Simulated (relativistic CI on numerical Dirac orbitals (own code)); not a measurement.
Energy levels of Fr28+

Method of calculation: Dirac-Coulomb-Breit CI, KLI orbitals optimised for each configuration, model QED (radiative potential, 1s self-energy scaled to tabulated hydrogen-like ionisation energies), unscaled Slater integrals (own radial code, finite nucleus).

Configurations in the expansion (outside the closed core [Ar] 3d10): 4s2 4p6 4d10 4f13, 4s2 4p6 4d10 4f12 5s, 4s2 4p6 4d10 4f11 5s2, 4s2 4p6 4d9 4f14, 4s2 4p6 4d10 4f12 5p, 4s2 4p6 4d10 4f11 5s 5p, 4s2 4p6 4d10 4f11 5p2, 4s2 4p6 4d10 4f12 5d, 4s2 4p6 4d10 4f11 5s 5d, 4s2 4p5 4d10 4f14, 4s2 4p6 4d10 4f11 5p 5d, 4s2 4p6 4d9 4f12 5s2, 4s2 4p6 4d9 4f13 5s, 4s2 4p6 4d10 4f12 5f, 4s2 4p6 4d9 4f12 5s 5p, 4s2 4p6 4d10 4f12 6s, 4s2 4p6 4d10 4f11 5d2, 4s2 4p6 4d9 4f13 5p, 4s2 4p6 4d10 4f12 6p, 4s 4p6 4d10 4f14, 4s2 4p6 4d9 4f12 5p2, 4s2 4p6 4d10 4f12 5g, 4s2 4p6 4d8 4f14 5s, 4s2 4p6 4d10 4f12 6d, 4s2 4p6 4d8 4f14 5p, 4s2 4p5 4d10 4f12 5s2, 4s2 4p6 4d8 4f13 5s2, 4s2 4p6 4d9 4f13 5d, 4s2 4p6 4d10 4f12 7s, 4s2 4p6 4d8 4f14 5d, 4s2 4p5 4d10 4f13 5s, 4s2 4p5 4d9 4f14 5s, 4s2 4p6 4d9 4f13 6s. Levels of other configurations are missing.

```tsv
No.	Configuration	Term	J	E (cm⁻¹)	%	jj configuration (%)
41	4f12(3F) 5p	4G°	5/2	1471605	29	4f5/2^5 4f7/2^7 5p1/2 (80)
42	4f12(1I) 5p	2K°	13/2	1482773	73	4f5/2^5 4f7/2^7 5p1/2 (95)
43	4f12(3H) 5p	4I°	9/2	1485436	46	4f5/2^4 4f7/2^8 5p1/2 (98)
44	4f12(1I) 5p	2H°	11/2	1485957	65	4f5/2^5 4f7/2^7 5p1/2 (96)
45	4f12(3P) 5p	4P°	1/2	1487522	55	4f5/2^5 4f7/2^7 5p1/2 (99)
46	4f12(3H) 5p	2G°	7/2	1498678	40	4f5/2^4 4f7/2^8 5p1/2 (98)
47	4f12(3P) 5p	4D°	3/2	1498754	48	4f5/2^5 4f7/2^7 5p1/2 (98)
48	4f12(1D) 5p	2F°	5/2	1527131	43	4f5/2^4 4f7/2^8 5p1/2 (86)
49	4f12(1D) 5p	2D°	3/2	1533651	37	4f5/2^4 4f7/2^8 5p1/2 (89)
50	4f12(1S) 5p	2P°	1/2	1617344	79	4f5/2^4 4f7/2^8 5p1/2 (89)
51	4f12(3H) 5p	4I°	15/2	1773847	96	4f7/2^6 5p3/2 (96)
52	4f12(3H) 5p	2G°	9/2	1782881	60	4f7/2^6 5p3/2 (93)
53	4f12(3F) 5p	4G°	11/2	1783416	47	4f7/2^6 5p3/2 (96)
54	4f12(1G) 5p	2G°	9/2	1795093	45	4f7/2^6 5p3/2 (99)
55	4f12(3H) 5p	4H°	13/2	1795891	68	4f7/2^6 5p3/2 (95)
56	4f12(3F) 5p	2F°	7/2	1797068	47	4f7/2^6 5p3/2 (97)
57	4f12(1G) 5p	2F°	5/2	1800975	43	4f7/2^6 5p3/2 (96)
58	4f12(1G) 5p	2H°	11/2	1805958	45	4f7/2^6 5p3/2 (96)
59	4s2 4p6 4d10 4f11 5s2	4I°	15/2	1822855	87	4f7/2^5 (89)
60	4f12(1D) 5p	2D°	5/2	1826537	45	4f7/2^6 5p3/2 (89)
61	4f12(1D) 5p	2P°	3/2	1832362	36	4f7/2^6 5p3/2 (86)
62	4f12(3H) 5p	4G°	7/2	1833359	53	4f5/2^5 4f7/2^7 5p3/2 (95)
63	4f12(3H) 5p	4I°	13/2	1838184	69	4f5/2^5 4f7/2^7 5p3/2 (100)
64	4f12(1D) 5p	2F°	7/2	1843025	44	4f7/2^6 5p3/2 (75)
65	4f12(3F) 5p	4G°	9/2	1843999	36	4f5/2^5 4f7/2^7 5p3/2 (96)
66	4f12(1D) 5p	2P°	1/2	1848532	47	4f7/2^6 5p3/2 (83)
67	4f12(3H) 5p	4H°	11/2	1854279	33	4f5/2^5 4f7/2^7 5p3/2 (98)
68	4s2 4p6 4d10 4f11 5s2	2G°	9/2	1854470	43	4f7/2^5 (97)
69	4f12(3H) 5p	4G°	5/2	1855547	45	4f5/2^5 4f7/2^7 5p3/2 (83)
70	4f12(3H) 5p	2I°	11/2	1857881	40	4f5/2^5 4f7/2^7 5p3/2 (98)
71	4f12(3F) 5p	4D°	5/2	1858018	44	4f5/2^5 4f7/2^7 5p3/2 (97)
72	4f12(3F) 5p	4F°	7/2	1860392	39	4f5/2^5 4f7/2^7 5p3/2 (98)
73	4f12(1G) 5p	2G°	7/2	1860825	40	4f5/2^5 4f7/2^7 5p3/2 (85)
74	4f12(3H) 5p	2H°	9/2	1860859	31	4f5/2^5 4f7/2^7 5p3/2 (99)
75	4s2 4p6 4d10 4f11 5s2	2H°	11/2	1863000	54	4f7/2^5 (85)
76	4f12(3F) 5p	2D°	3/2	1868930	55	4f5/2^5 4f7/2^7 5p3/2 (98)
77	4f12(3F) 5p	4G°	9/2	1871418	50	4f5/2^5 4f7/2^7 5p3/2 (99)
78	4s2 4p6 4d10 4f11 5s2	2P°	3/2	1871959	37	4f7/2^5 (95)
79	4s2 4p6 4d10 4f11 5s2	4I°	13/2	1880028	95	4f5/2^5 4f7/2^6 (96)
80	4f12(3P) 5p	4P°	5/2	1887775	37	4f5/2^5 4f7/2^7 5p3/2 (83)
81	4f12(1I) 5p	2H°	9/2	1893095	86	4f5/2^5 4f7/2^7 5p3/2 (91)
82	4f12(3P) 5p	2P°	1/2	1895698	55	4f5/2^5 4f7/2^7 5p3/2 (73)
83	4f12(1I) 5p	2K°	15/2	1897474	96	4f5/2^5 4f7/2^7 5p3/2 (96)
84	4f12(3F) 5p	4D°	3/2	1899635	38	4f5/2^5 4f7/2^7 5p3/2 (56)
85	4f12(3P) 5p	2D°	3/2	1902395	42	4f7/2^6 5p3/2 (64)
```

Energies count from the lowest computed level; ° marks odd parity. Percentages are summed over parent terms; the parents shown are those of the largest component, closed shells are left out there. Filled j subshells are mostly left out of the jj labels.

The mean weight of the leading LS term, summed over parents, in these 45 levels is 52 %, and that of the leading jj configuration (from the same eigenvectors) 91 %, so jj coupling describes them better and the LS labels are nominal.

At this charge energies of transitions that change n are usually good to better than 1 %, and those within a shell (Δn = 0) to a few per cent.

LS names give the leading component of a level, which can be under half, so a name can repeat, a term be missing and a line seem to break the LS rules.

The calculation behind this needed 15 s of wall time on one thread (processor not recorded).
